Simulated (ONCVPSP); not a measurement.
# Transferability test, ONCV potential for cadmium (Cd)

Cd (Z = 48), optimised norm-conserving Vanderbilt (ONCV), made with ONCVPSP 4.0.1 (PBEsol, scalar-relativistic). Core [Ar] 3d10 4s2, reference 4p6 4d10 5s2. Waves: 5s: rc 2.40 bohr, ncon 3, nbas 6, qcut 3.1 1/bohr, 1 projector; 4p: rc 0.95 bohr, ncon 3, nbas 8, qcut 9.9 1/bohr, 3 projectors, debl 3.3 Ha; 4d: rc 1.15 bohr, ncon 3, nbas 7, qcut 9.7 1/bohr, 1 projector; f scattering state at 0.03 Ha: rc 2.65 bohr, ncon 4, nbas 7, qcut 3.8 1/bohr, 3 projectors, debl 2.7 Ha. Local part: polynomial inside 0.85 bohr (lpopt 1, dvloc0 2 Ha). Core correction: polynomial model core, fcfact 0.4.

Energies are relative to the spin-unpolarised reference configuration 4p6 4d10 5s2; without spin polarisation the order of configurations can differ from experiment. Not all tests gave a result: 1 of 4 tests not solved or not reliable.

```tsv
valence configuration	charge	ΔE all-electron (eV)	error AE − PS (meV)
4p6 4d10 5s1	+1	9.309	-4.8
4p6 4d10 5s0	+2	26.406	-43
4p6 4d10 5s0 5p2	0	9.767	-30
```

Levels in the configuration 4p6 4d10 5s0 5p2:

| level | all-electron (eV) | pseudo (eV) |
| --- | --- | --- |
| 4p | -70.565 | -70.454 |
| 4d | -15.276 | -15.240 |
| 5p | -2.796 | -2.798 |

Note: ghosts flagged at negative energy: s at -282.3 eV; GHOST(+) flags only above 600 eV. A true bound ghost makes a file unfit for plane-wave use.

Cost: the ONCVPSP run behind this took 5.5 s of wall time on one thread (processor not recorded).
